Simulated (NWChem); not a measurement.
|  | SMILES | formula | geometry optimised at |
|---|---|---|---|
| A | [SiH3][GaH][SiH3] | GaSi2H7 | B3LYP/6-31G* (spherical d) |
| B | [NH2][Be][SiH3] | BeSiNH5 | PBE-D3(BJ)/def2-SVP |
| C | [Cr](=[O])([SH])(=[NH])[SH] | CrNH3S2O | B3LYP/6-31G* (spherical d) |
| D | C=CC#CC | C5H6 | PBE0/def2-SVP |

**Question.** Rank by dipole moment, lowest first, as NWChem gives it at BHandHLYP/def2-SVP. Flexible species stand in one conformer each, which need not be the lowest.

**Answer.** A (0.09 D), D (0.57 D), C (1.64 D), B (2.54 D)
